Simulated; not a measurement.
Problem. Successive ionisation energies (eV) of one element, from differences of total energies of ions in their ground configurations, starting at charge 88: 29776, 30235, 30685, 35181, 35659, 140444, 142470. All-electron calculation, scalar-relativistic Kohn-Sham, BLYP, spin-polarised, spherical densities, finite nucleus; open shells are filled with parallel spins first (spin-orbit coupling, left out, can overturn this in heavy ions); Fermi nuclear charge, rms radius 5.9048 fm. Program: a radial shooting solver on a logarithmic mesh with Libxc functionals. Which element is it?

Solution. Americium (Z = 95). The first species listed is Am88+ in [He] 2s2 2p3, the last Am94+ in 1s1.

Time and hardware: 7 timed runs behind this took 0.04 to 0.12 s of wall time each (median 0.09 s), on one thread (processor not recorded).
